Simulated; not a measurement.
A geometry optimisation was started from the structure below. CH7Si2 (intended: SMILES [SiH3][CH][SiH3]), all coordinates scaled by 1.25.

```xyz
10

Si     2.0680     0.2650     0.3278
C      0.0940    -0.4484    -0.6746
Si    -2.1061    -0.0820    -0.0170
H      3.4204    -0.8980    -0.0941
H      2.5211     1.9351    -0.2909
H      1.8674     0.3474     2.1439
H      0.2435    -1.1564    -1.8219
H     -3.0601    -1.6434    -0.1719
H     -2.8895     1.1709    -1.1117
H     -2.1587     0.5099     1.7104
```
Charge 0, spin multiplicity 2.

Calculation: PBE0/def2-TZVP, unrestricted.

After 25 energy evaluations the energy has fallen by 169.8 kcal/mol and the intended bonds are there. Against the start: Newly counted as bonds: Si1–C2 (2.33 → 1.85 Å), Si1–H4 (1.83 → 1.49 Å), Si1–H5 (1.84 → 1.49 Å), Si1–H6 (1.83 → 1.49 Å), C2–Si3 (2.33 → 1.85 Å), C2–H7 (1.36 → 1.09 Å), Si3–H8 (1.84 → 1.49 Å), Si3–H9 (1.84 → 1.49 Å) and likewise Si3–H10. The end point (C2v): minimum.

Final geometry:
```xyz
10

Si     1.6306     0.2074     0.2602
C      0.0680    -0.1805    -0.6429
Si    -1.6590    -0.1319     0.0072
H      2.5367    -0.9759     0.2641
H      2.3552     1.3245    -0.4094
H      1.3401     0.5952     1.6645
H      0.1786    -0.4743    -1.6876
H     -2.2971    -1.4736    -0.1107
H     -2.4844     0.8277    -0.7795
H     -1.6686     0.2815     1.4341
```

Another start of this set ends 14.2 kcal/mol lower at this level (C[SiH][SiH3]; C1). At the end point <S²> = 0.75. Bonds are judged by distance (1.2 times the sum of covalent radii, 1.32 for bridging hydrogen, 1.5 where pieces are held stiffly; atoms across a flat four-ring of two O, N, S or halogen bridges, and doubly bridged s-block atoms, are not joined).
